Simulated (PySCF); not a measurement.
## C5H4OS: calculation and literature

Geometry:
```
atom   x (Å)   y (Å)   z (Å)
  O1  -2.360  -1.259   0.017
  C2  -1.863  -0.161  -0.013
  C3  -0.415   0.088  -0.006
  C4   0.574  -0.942   0.040
  C5   1.843  -0.440   0.033
  S6   1.847   1.284  -0.029
  C7   0.142   1.349  -0.046
  H8  -2.496   0.762  -0.048
  H9   0.321  -2.002   0.075
 H10   2.787  -0.984   0.062
 H11  -0.381   2.305  -0.085
```

Published estimates (parent shift plus substituent increments) and measurements: δ ¹H H11 8.12; H9 7.53; H10 7.37 ppm (estimated from measurements, as parent shift plus tabulated substituent increment; solution, not stated per compound (mostly CDCl3 or CCl4); Pretsch, Buehlmann, Badertscher, Structure Determination of Organic Compounds, 4th ed. (2009)).

A single conformation, in vacuum, no relativistic terms. Coordinates at the PBE0-D3(BJ)/def2-SVP level; GIAO PBE0/pcSseg-1 shieldings; PySCF.

**Question.** How close does the calculation come?

**Answer.** 
Reference values: estimated from measurements, as parent shift plus tabulated substituent increment (solution, not stated per compound (mostly CDCl3 or CCl4); Pretsch, Buehlmann, Badertscher, Structure Determination of Organic Compounds, 4th ed. (2009)).
```tsv
atoms	quantity	reference	computed	computed, scaled
H11	δ ¹H	8.12	7.64	7.45
H9	δ ¹H	7.53	7.88	7.68
H10	δ ¹H	7.37	7.19	7.03
```

Computed shifts are σ(ref) − σ with the named reference compound (TMS for H and C) calculated as an isolated molecule at the same level. The measured values may be among those fitted. Scaled to experiment by linear calibration (H and C: mostly CDCl3 data, vs TMS): ¹H (scatter 0.21 ppm rms). Occasional misses reach two or three times the rms, and more in compound classes unlike the fitted ones.

**Question.** How far are the unscaled ¹H shifts from the references?

**Answer.** Mean signed difference -0.10 ppm, mean absolute 0.34 ppm over 3 comparisons; the largest is -0.48 ppm at H11 (hydrogen on an aromatic CH next to the ring sulfur).

The PBE0/pcSseg-1 NMR shielding run behind this (11 atoms in its input) took 12 s of wall time on one thread (processor not recorded).
